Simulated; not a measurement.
Values are calculated unless marked as measured or tabulated.
Problem. Isoelectronic series with 83 electrons, each ion in its NIST ground configuration. Level of theory: scalar-relativistic Kohn-Sham, BLYP, spin-polarised, spherical densities, point nucleus; open shells are filled with parallel spins first (spin-orbit coupling, left out, can overturn this in heavy ions) (a radial shooting solver on a logarithmic mesh with Libxc functionals). Total energies (hartree) and orbital eigenvalues (hartree):

ion,configuration,E (hartree),6s down,6s up,5d down
Bi,[Hg] 6p3,-21531.8947,-0.49688,-0.54108,-0.97216
Po+,[Hg] 6p3,-22193.5315,-0.87939,-0.93306,-1.51211
At2+,[Hg] 6p3,-22868.0386,-1.32626,-1.38788,-2.13193
Rn3+,[Hg] 6p3,-23555.5403,-1.82678,-1.89546,-2.81888
Fr4+,[Hg] 6p3,-24256.1766,-2.37581,-2.45097,-3.56645
Ra5+,[Hg] 6p3,-24970.0997,-2.97036,-3.05156,-4.37062
Ac6+,[Hg] 6p3,-25697.4732,-3.60850,-3.69543,-5.22863
Th7+,[Hg] 6p3,-26438.4715,-4.28893,-4.38131,-6.13847
Pa8+,[Hg] 6p3,-27193.2794,-5.01073,-5.10835,-7.09860
U9+,[Hg] 6p3,-27962.0929,-5.77327,-5.87594,-8.10784
Np10+,[Hg] 5f1 6p2,-28744.8495,-6.49619,-6.59818,-9.00745
Pu11+,[Hg] 5f1 6p2,-29542.4532,-7.33277,-7.43859,-10.09966
Am12+,[Hg] 5f1 6p2,-30354.7354,-8.20961,-8.31913,-11.23946
Cm13+,[Hg] 5f1 6p2,-31181.9411,-9.12653,-9.23965,-12.42611
Bk14+,[Hg] 5f2 6p1,-32024.6669,-9.98076,-10.08705,-13.45835
Cf15+,[Hg] 5f3,-32883.1807,-10.86541,-10.96054,-14.51862
Es16+,[Hg] 5f3,-33757.1841,-11.89239,-11.98867,-15.82315
Fm17+,[Hg] 5f3,-34647.2704,-12.95998,-13.05741,-17.17341

Estimate the row of Md18+ ([Hg] 5f3).

Solution. E (hartree) -35553.7686; 6s down -14.06836; 6s up -14.16698; 5d down -18.56899.

Run times: 19 timed runs behind this took 0.42 to 0.47 s of wall time each (median 0.44 s), on one thread (processor not recorded).
